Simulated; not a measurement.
Relative stability

The two ends of one reaction step of CH$_{7}$NO$_{2}$Si, closed shell (PBE0-D4/def2-TZVP).

A:

H1  (-0.769, 1.882, -1.053)
N2  (-0.713, 0.755, 0.434)
C3  (0.028, -0.236, 0.122)
Si4  (0.423, -1.732, 1.230)
O5  (0.615, -0.307, -1.068)
H6  (0.363, 0.494, -1.600)
O7  (-0.449, 1.981, -1.978)
H8  (-1.093, 0.667, 1.369)
H9  (-0.058, -2.974, 0.579)
H10  (-0.283, -1.519, 2.519)
H11  (1.887, -1.812, 1.454)
H12  (0.047, 2.802, -2.010)
(Å)

B:

```csv
atom,x (Å),y (Å),z (Å)
H1,-0.8546,1.4825,-0.2270
N2,-0.7021,0.7155,0.4257
C3,0.1069,-0.2913,0.0591
Si4,0.4098,-1.7489,1.2710
O5,0.6742,-0.3295,-1.0303
H6,0.1447,1.1658,-2.0024
O7,-0.3603,1.9970,-2.0946
H8,-1.1600,0.7087,1.3185
H9,-0.0384,-2.9929,0.6032
H10,-0.3447,-1.5554,2.5407
H11,1.8632,-1.8035,1.5534
H12,0.2610,2.6520,-2.4174
```

Computed with an electronic-structure code (basis: def2-TZVPP); correlated methods freeze the cores. B3LYP uses VWN-RPA correlation.

Problem. Which structure is lower at CCSD(T), and by how much? (An estimate is asked for; the value comes from the calculation.)

Solution. The calculation gives: B, by 33.5 kJ/mol (electronic energy, against the other). By their contacts, A is a complex of CH₅NOSi ([NH][C]([OH])[SiH3]) + H₂O and B is a complex of CH₅NOSi ([NH2][C]([O])[SiH3]) + H₂O.

All methods give the same order:

```
      method  E(B) − E(A) (kJ/mol)
       SPW92                 -31.5
      PBE-D4                 -38.8
     BLYP-D4                 -40.8
   r2SCAN-D4                 -40.2
      B97M-V                 -41.4
     PBE0-D4                 -38.9
    B3LYP-D4                 -40.9
  r2SCAN0-D4                 -39.8
    BHLYP-D4                 -41.7
CAM-B3LYP-D4                 -40.0
     wB97X-V                 -39.9
     wB97M-V                 -37.1
      B2PLYP                 -40.1
    PBE-QIDH                 -38.2
  RPA on PBE                 -33.9
          HF                 -47.3
         MP2                 -35.5
        CCSD                 -35.0
     CCSD(T)                 -33.5
```

T1 diagnostic: at most 0.015.

Labels in which every atom is bracketed show which atoms are joined, not bond orders.

For scale, one of the runs: CCSD(T)/def2-TZVPP, 264 basis functions, launched by `dft run in.yaml --threads 8 --pin off --events-out ev --progress --plain --max-ram 19148MiB`. Hardware: 8 CPU threads of an Intel Xeon 6975P-C, shared host. Wall time 23 s; peak host memory 7.3 GiB.
